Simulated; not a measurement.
The osmium ion Os3+, configuration [Xe] 4f14 5d3 5f2 (not the ground configuration). Method: scalar-relativistic Kohn-Sham, r2SCAN, spin-polarised, spherical densities, finite nucleus; open shells are filled with parallel spins first (spin-orbit coupling, left out, can overturn this in heavy ions); meta-GGA in the generalised Kohn-Sham scheme; Fermi nuclear charge, rms radius 5.4126 fm; computed with a radial shooting solver on a logarithmic mesh with Libxc functionals.

Unscreened Slater integrals over Kohn-Sham orbitals (hartree). They are taken over the spin-up orbitals. Empty in this configuration: 6s.

\begin{tabular}{lr}
integral & value \\ \hline
F0(5f,5f) & 0.26801 \\
F2(5f,5f) & 0.13896 \\
F4(5f,5f) & 0.090469 \\
F6(5f,5f) & 0.066130 \\
F0(5f,5d) & 0.33736 \\
F2(5f,5d) & 0.11291 \\
F4(5f,5d) & 0.060768 \\
G1(5f,5d) & 0.096957 \\
G3(5f,5d) & 0.058501 \\
G5(5f,5d) & 0.041087 \\
F0(5f,5p) & 0.34535 \\
F2(5f,5p) & 0.082677 \\
G2(5f,5p) & 0.033846 \\
G4(5f,5p) & 0.022906 \\
F0(5f,4f) & 0.35609 \\
F2(5f,4f) & 0.032424 \\
F4(5f,4f) & 0.011061 \\
F6(5f,4f) & 0.0065480 \\
G0(5f,4f) & 0.0091411 \\
G2(5f,4f) & 0.0094284 \\
G4(5f,4f) & 0.0068629 \\
G6(5f,4f) & 0.0051969 \\
F0(5f,6s) & 0.31109 \\
G3(5f,6s) & 0.10706 \\
F0(5d,5d) & 0.60096 \\
F2(5d,5d) & 0.31884 \\
F4(5d,5d) & 0.21352 \\
F0(5d,5p) & 0.67248 \\
F2(5d,5p) & 0.34074 \\
G1(5d,5p) & 0.41172 \\
G3(5d,5p) & 0.25671 \\
F0(5d,4f) & 0.76562 \\
F2(5d,4f) & 0.18938 \\
F4(5d,4f) & 0.090421 \\
G1(5d,4f) & 0.067835 \\
G3(5d,4f) & 0.062330 \\
G5(5d,4f) & 0.049455 \\
F0(5d,6s) & 0.44989 \\
G2(5d,6s) & 0.10568 \\
F0(5p,5p) & 0.78572 \\
F2(5p,5p) & 0.42625 \\
F0(5p,4f) & 0.96096 \\
F2(5p,4f) & 0.30543 \\
G2(5p,4f) & 0.12554 \\
G4(5p,4f) & 0.10379 \\
F0(5p,6s) & 0.47314 \\
G1(5p,6s) & 0.043053 \\
F0(4f,4f) & 1.6541 \\
F2(4f,4f) & 0.81055 \\
F4(4f,4f) & 0.51375 \\
F6(4f,4f) & 0.37114 \\
F0(4f,6s) & 0.51024 \\
G3(4f,6s) & 0.019700 \\
F0(6s,6s) & 0.38862 \\
\end{tabular}

Derived for the open shells (J is the average intra-shell exchange parameter used in DFT+U). 5d: Racah B = F2/49 - 5 F4/441 = 0.004086 hartree, C = 35 F4/441 = 0.01695 hartree, C/B = 4.15, F4/F2 = 0.670, J = (F2 + F4)/14 = 0.03803 hartree. 5f: F4/F2 = 0.651, F6/F2 = 0.476, J = (286 F2 + 195 F4 + 250 F6)/6435 = 0.01149 hartree.

Time and hardware: the calculation behind this took 0.35 s (wall time) on one thread (processor not recorded).
